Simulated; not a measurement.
Problem. Coulomb parameter of the 5d shell of the platinum ion Pt+ in the model configuration [Xe] 4f14 5d8 6s1, as a second difference U = [E(n + 1) + E(n - 1) - 2 E(n)] / (1)^2 with all orbitals relaxed. "Bare": the charge of the atom changes with n. "Screened": the 6s shell takes up the change at fixed total charge, which measures U(5d,5d) + U(6s,6s) - 2 U(5d,6s). All-electron calculation, scalar-relativistic Kohn-Sham, r2SCAN, spin-unpolarised, spherical densities, finite nucleus; meta-GGA in the generalised Kohn-Sham scheme; Fermi nuclear charge, rms radius 5.427 fm. Program: a radial shooting solver on a logarithmic mesh with Libxc functionals. Estimate both.

Solution. U(bare) = 11.246 eV, U(screened by 6s) = 0.986 eV, against the Slater integral F0(5d,5d) = 15.563 eV with frozen orbitals.

Timing: 5 timed runs behind this needed 0.09 to 0.11 s of wall time each (median 0.1 s), on one thread (processor not recorded).
